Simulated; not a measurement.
Relaxations of different proposals for one formula. [H6NSi2]−. Multiplicity 1 throughout.

Atoms are numbered as in this geometry, which each start damages in one way:

```xyz
9

Si     1.5407    -0.1994     0.0209
N     -0.0010    -0.2193    -0.6120
Si    -1.5448     0.1685    -0.1180
H      2.4362    -0.9791    -0.8851
H      2.2178     1.1375     0.1510
H      1.7921    -0.7933     1.3769
H     -2.1501    -0.6684     0.9750
H     -2.4673    -0.0086    -1.2774
H     -1.8237     1.5621     0.3687
```
Charge -1, spin multiplicity 1.

Level of theory: PBE0/def2-TZVPD, restricted as run.

```csv
,start,first stationary point,final structure,point group,ΔE (kcal/mol)
A,positions of Si1 and N2 exchanged,minimum,"lost Si–H, Si–H, Si–H, N–Si; formed Si–Si, N–H, N–H, N–H (bonds: 3 H–N, 3 H–Si, 1 N–Si, 1 Si–Si)",C1,70.0
B,all coordinates scaled by 0.88,minimum,same bonds,Cs,0.0
C,bond Si3-H9 stretched by 0.9 A,minimum,same bonds,Cs,0.0
D,bond Si1-H6 stretched by 0.5 A,minimum,same bonds,Cs,0.0
```

ΔE is the electronic energy of the final structure above the lowest one found. Bonds are judged by distance (1.2 times the sum of covalent radii, 1.32 for bridging hydrogen, 1.5 where pieces are held stiffly; atoms across a flat four-ring of two O, N, S or halogen bridges, and doubly bridged s-block atoms, are not joined). A few starts can't show that the lowest structure is among them.
